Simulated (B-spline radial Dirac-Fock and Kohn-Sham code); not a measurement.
Auger decay of the 4f5/2 hole in Pa⁵⁺

System: protactinium as Pa⁵⁺, [Xe] 4f14 5d10 6s2 6p6, inside a Watson sphere of charge -5 and radius 1.8 Å (a model of the Madelung potential; inside it an electron's potential energy is raised by 40.0 eV).

Input of the calculation (task.json; shells as n, l, electrons):

```json
{"items": [{
  "Z": 91,
  "q": 5,
  "cfg": [[1, 0, 2], [2, 0, 2], [2, 1, 6], [3, 0, 2], [3, 1, 6], [3, 2, 10], [4, 0, 2], [4, 1, 6], [4, 2, 10], [4, 3, 14], [5, 0, 2], [5, 1, 6], [5, 2, 10], [6, 0, 2], [6, 1, 6]],
  "A": 231,
  "rrms": 5.6995,
  "watson": [-5, 1.8],
  "do": ["binding", "quiet", "decay"],
  "holes": ["K", "L1", "L2", "L3", "M1", "M2", "M3", "M4", "M5", "N1", "N2", "N3", "N4", "N5", "N6", "N7"]
}]}
```

Command: `python xray_run.py task.json out`

Model: independent-particle radiative and Coulomb Auger rates from relativistic LDA hole-state orbitals, with Dirac-Fock energies. Program: a radial finite-basis atomic code. Kinetic energies are configuration averages from the vacuum level; the two-hole energies are estimated from single-hole states.

| transition | kinetic energy (eV) | width (meV) | share (%) |
| --- | --- | --- | --- |
| N6-O1P3 | 8.23 | 1.83 | 1.5 |
| N6-O3O4 | 26.72 | 25.5 | 21.3 |
| N6-O3O5 | 35.77 | 19.2 | 16.1 |
| N6-O2P1 | 38.31 | 6.61 | 5.5 |
| N6-O2P2 | 62.03 | 3.62 | 3.0 |
| N6-O2P3 | 73.08 | 7.20 | 6.0 |
| N6-O3P1 | 88.89 | 3.18 | 2.7 |
| N6-O3P2 | 112.2 | 2.35 | 2.0 |
| N6-O3P3 | 123.7 | 1.78 | 1.5 |
| N6-O4O4 | 126.6 | 10.1 | 8.4 |
| N6-O4O5 | 134.1 | 16.3 | 13.6 |
| N6-O5O5 | 142.1 | 2.91 | 2.4 |
| N6-O4P2 | 211.6 | 5.42 | 4.5 |
| N6-O5P2 | 219.0 | 4.13 | 3.5 |
| N6-O4P3 | 222.7 | 4.12 | 3.4 |
| N6-O5P3 | 230.4 | 2.20 | 1.8 |

The listed channels hold 97 % of the non-radiative rate. Summed by principal shells, of 0.120 eV in all: NOO 61.9 %, NOP 37.2 %, NPP 0.9 %.
